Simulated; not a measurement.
Task: Coulomb parameter of the 5d shell of the rhenium ion Re3+ in the model configuration [Xe] 4f14 5d3 6s1, as a second difference U = [E(n + 1) + E(n - 1) - 2 E(n)] / (1)^2 with all orbitals relaxed. "Bare": the charge of the atom changes with n. "Screened": the 6s shell takes up the change at fixed total charge, which measures U(5d,5d) + U(6s,6s) - 2 U(5d,6s). Calculated with a radial shooting solver on a logarithmic mesh with Libxc functionals: Dirac Kohn-Sham, LDA (Slater exchange, Perdew-Wang correlation), spin-unpolarised, spherical densities, finite nucleus; open shells are shared between the two j in proportion to 2j + 1; Fermi nuclear charge, rms radius 5.3698 fm. Estimate both.

Result: U(bare) = 12.529 eV, U(screened by 6s) = 1.090 eV.

Cost: 5 timed runs behind this took 0.17 to 0.18 s of wall time each (median 0.18 s), on one thread (processor not recorded).
